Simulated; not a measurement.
Reaction (formal exchange of groups at a C–C bond): `C[CH2][Ga]([F])[F]` + `CC(C)C` → `CC(C)(C)[CH2][Ga]([F])[F]` + CH₄

Computed with an electronic-structure code on PBE0-D4/def2-TZVP structures; ΔE is electronic, products minus reactants. CBS: MP2 limit from def2 TZ/QZ plus the TZ coupled-cluster correction, frozen cores. This one scheme is used for every species. Functionals use def2-TZVPP. For Ga outer-core shells are correlated without core-valence functions, which leaves a few kJ/mol of doubt a bond. Scalar relativity is left out up to krypton. Each species was taken in one conformer, which may not be the lowest.

`C[CH2][Ga]([F])[F]`:

Z-matrix (Å, degrees):
```
C
C 1 1.524
H 1 1.092 2 111.9
H 1 1.093 2 110.6 3 -119.9
H 1 1.092 2 111.9 3 120.2
Ga 2 1.948 1 114.5 3 -60.1
H 2 1.094 1 111.6 3 60.8
H 2 1.094 1 111.6 3 179.0
F 6 1.749 2 125.2 1 179.9
F 6 1.750 2 124.3 1 -0.1
```

`CC(C)C`:

Z-matrix (Å, degrees):
```
C
C 1 1.522
H 1 1.093 2 111.4
H 1 1.093 2 111.4 3 120.6
H 1 1.095 2 110.6 3 -119.7
C 2 1.522 1 111.0 3 -178.3
C 2 1.522 1 111.0 3 57.8
H 2 1.098 1 107.9 3 -60.2
H 6 1.093 2 111.4 1 178.4
H 6 1.095 2 110.6 1 -61.9
H 6 1.093 2 111.4 1 57.8
H 7 1.093 2 111.4 1 -178.3
H 7 1.095 2 110.6 1 62.0
H 7 1.093 2 111.4 1 -57.7
```

`CC(C)(C)[CH2][Ga]([F])[F]`:

Z-matrix (Å, degrees):
```
C
C 1 1.529
H 1 1.093 2 111.1
H 1 1.093 2 110.8 3 -119.9
H 1 1.093 2 111.1 3 120.2
C 2 1.526 1 109.4 3 -180.0
C 2 1.526 1 109.4 3 60.0
C 2 1.532 1 108.3 3 -60.0
H 6 1.093 2 110.8 1 -58.1
H 6 1.095 2 111.3 1 -177.4
H 6 1.094 2 111.1 1 61.6
H 7 1.093 2 110.7 1 58.3
H 7 1.095 2 111.4 1 177.7
H 7 1.094 2 111.1 1 -61.3
Ga 8 1.949 2 115.1 1 -179.6
H 8 1.095 2 111.1 1 59.3
H 8 1.095 2 111.1 1 -58.6
F 15 1.750 8 124.1 2 178.0
F 15 1.753 8 126.3 2 -2.0
```

CH₄:

Z-matrix (Å, degrees):
```
C
H 1 1.090
H 1 1.090 2 109.5
H 1 1.090 2 109.5 3 -120.0
H 1 1.090 2 109.5 3 120.0
```

(1) Is it downhill or uphill in electronic energy at CCSD(T)/CBS, and by how much? (Best estimate.)

(2) What do these levels give: r2SCANh-D4, CAM-B3LYP-D4, CAM-B3LYP, MP2/def2-SVP, SCS-MP2/def2-TZVPP, CCSD(T)/def2-TZVPP? (An estimate is asked.)

Largest T1 diagnostic among the species: 0.013.

Results:

(1) The calculation gave: Downhill: ΔE = -0.29 eV.

(2) The program gave: r2SCANh-D4 -0.27, CAM-B3LYP-D4 -0.23, CAM-B3LYP -0.13, MP2/def2-SVP -0.34, SCS-MP2/def2-TZVPP -0.28, CCSD(T)/def2-TZVPP -0.31 eV.

From BLYP to BHLYP (50 % exact exchange), in def2-TZVPP and without D4, ΔE moves by −0.06 eV. Leaving LDA and LC-ωPBE aside and taking each functional with its dispersion term where it has one, the values, not all of them listed here, spread over 0.10 eV, from B97M-V to B2PLYP. LDA lies −0.19 eV from PBE without D4.

Wall-clock times of runs on species here (5 to 19 atoms): PBE0-D4/def2-TZVPP single point (4 runs), 0.25 to 4.9 s each on 2 to 4 threads, plus one NVIDIA H100 GPU for one of the runs; B3LYP-D4/def2-TZVPP single point (4 runs), 0.4 to 7 s each on 2 to 4 threads, plus one NVIDIA H100 GPU for one of the runs; CCSD(T)/def2-SVP single point (4 runs), 0.2 to 14 s each on 2 to 4 threads, plus one NVIDIA H100 GPU for one of the runs; PBE0-D4/def2-TZVP vibrational analysis (3 runs), 1.7 s to 2.6 min each on 2 to 4 threads. They ran on various AMD EPYC, Arm Neoverse and Intel Xeon processors (where recorded). Some hosts and some GPUs were shared, so the times are rough. The program was a development build.
